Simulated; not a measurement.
Reaction (redistribution): `OC([SiH3])[TeH]` + `Cl[CH2][SnH3]` → `ClC[TeH]` + `O[CH]([SiH3])[SnH3]`

Computed with an electronic-structure code on PBE0-D4/def2-TZVP structures; ΔE is electronic, products minus reactants. CCSD(T)/CBS is the MP2 limit (def2-TZVPP, def2-QZVPP) plus CCSD(T) − MP2 in def2-TZVPP, frozen cores. DFT in def2-TZVPP. Elements past krypton have def2 core potentials. For Sn, Te outer-core shells are correlated without core-valence functions, which leaves a few kJ/mol of doubt a bond. Each species was taken in one conformer, which may not be the lowest.

`OC([SiH3])[TeH]`:

```xyz
10

O     0.723    0.538   -1.454
C     0.216    0.412   -0.158
Si   -1.186   -0.855   -0.143
Te    1.706   -0.262    1.301
H     1.483    1.129   -1.443
H    -0.124    1.364    0.263
H    -1.895   -0.742    1.156
H    -0.616   -2.219   -0.292
H    -2.130   -0.589   -1.261
H     1.823    1.224    2.029
```

`Cl[CH2][SnH3]`:

Cartesian coordinates in Å:
```
Cl -0.331 0.881 2.152
C 0.049 -0.439 1.018
Sn -0.008 0.270 -1.020
H -0.682 -1.230 1.175
H 1.038 -0.818 1.271
H -1.573 0.860 -1.339
H 0.359 -1.031 -2.067
H 1.149 1.507 -1.190
```

`ClC[TeH]`:

```xyz
6

Cl    0.318    1.787   -1.113
C    -0.066    0.175   -0.503
Te    0.428    0.082    1.592
H    -1.129    0.001   -0.639
H     0.526   -0.550   -1.054
H    -0.076   -1.496    1.716
```

`O[CH]([SiH3])[SnH3]`:

```xyz
12

O    -0.826   -0.694    1.507
C     0.135   -0.035    0.689
Si   -0.529    1.663    0.234
Sn    0.586   -1.204   -1.098
H    -0.477   -1.546    1.783
H     1.089    0.104    1.217
H    -1.791    1.532   -0.539
H     0.498    2.320   -0.622
H    -0.777    2.501    1.437
H     0.640   -2.832   -0.565
H     2.095   -0.774   -1.775
H    -0.644   -1.035   -2.268
```

```csv
level,ΔE (kJ/mol),difference from CCSD(T)/CBS
r2SCAN-D4,23.7,2.6
PBE0-D4,22.4,1.3
r2SCAN,23.7,2.6
PBE0,22.3,1.2
MP2/def2-TZVPP,22.5,1.4
SCS-MP2/def2-TZVPP,20.9,-0.2
CCSD/def2-TZVPP,20.5,-0.6
MP2/def2-QZVPP,22.3,1.2
SCS-MP2/def2-QZVPP,20.8,-0.3
MP2/CBS(def2),22.2,1.1
CCSD(T)/CBS,21.1,0
```

Largest T1 diagnostic among the species: 0.013.

CCSD(T)/CBS has its own doubt, a few kJ/mol and more with outer-core shells, so smaller differences from it don't rank the levels.

Wall times of runs on species here (6 to 12 atoms): PBE0-D4/def2-TZVPP single point (4 runs), 2.6 to 4.2 s each on 2 to 4 threads; r2SCAN-D4/def2-TZVPP single point (4 runs), 4.6 to 6 s each on 2 to 4 threads; MP2/def2-QZVPP single point (4 runs), 12 to 34 s each on 2 to 4 threads; PBE0-D4/def2-TZVP relaxation (4 runs), 20 to 51 s each on 2 to 4 threads; PBE0-D4/def2-TZVP vibrational analysis (2 runs), 71 s to 1.7 min each on 2 threads; CCSD(T)/def2-TZVPP single point (4 runs), 51 s to 4.7 min each on 2 to 4 threads. They ran on Arm Neoverse V1 or Arm Neoverse V2. The hosts were shared, and the program was a development build.
